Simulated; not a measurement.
The same molecule with X = B, Al, Ga. PBE0-D4/def2-TZVP geometries, multiplicity 1. Each molecule was computed in one conformer, which needn't be the lowest.

Scalar relativity is left out up to krypton.

| X | molecule | mean X–F bond length / Å | mean X–H bond length / Å | mean X–Se bond length / Å | HOMO–LUMO gap (PBE/def2-TZVPP) / eV | LUMO energy (PBE0/def2-TZVPP) / eV | size of the dipole moment (PBE/def2-TZVPP) / D |
| --- | --- | --- | --- | --- | --- | --- | --- |
| Al | `C[Se][AlH][F]` | 1.647 | 1.575 | 2.290 | 4.33 | -0.94 | 2.50 |
| Ga | `C[Se][GaH][F]` | 1.764 | 1.550 | 2.294 | 4.13 | -1.14 | 1.02 |

**Question.** Give the row for X = B, `C[Se]BF`. (Best estimate.)

**Answer.** The program gave:
```json
{"X": "B", "molecule": "`C[Se]BF`", "mean X–F bond length / Å": "1.322", "mean X–H bond length / Å": "1.198", "mean X–Se bond length / Å": "1.922", "HOMO–LUMO gap (PBE/def2-TZVPP) / eV": "4.59", "LUMO energy (PBE0/def2-TZVPP) / eV": "-0.65", "size of the dipole moment (PBE/def2-TZVPP) / D": "2.12"}
```

From B to Ga the mean X–F bond length rises at each step, by 0.442 Å in all; the mean X–H bond length isn't monotonic: highest at Al, lowest at B; the mean X–Se bond length rises at each step, by 0.372 Å in all; the HOMO–LUMO gap (PBE/def2-TZVPP) falls at each step, by 0.46 eV in all; the LUMO energy (PBE0/def2-TZVPP) falls at each step, by 0.49 eV in all. Dipoles are sizes alone, and their direction can turn along the series.

Spin–orbit coupling is left out; it splits and shifts lone-pair levels of the heavy atoms by tenths of an eV.

Positive LUMOs are unbound, so they and the gaps depend on the basis.

Wall times of runs on species here (8 atoms): PBE0-D4/def2-TZVPP single point (3 runs), 2 to 3.6 s each; PBE0-D4/def2-TZVP relaxation (3 runs), 15 s to 2 min each; PBE0-D4/def2-TZVP vibrational analysis (3 runs), 75 s to 2.2 min each. They ran on 2 to 4 threads (processor not recorded). The program was a development build.
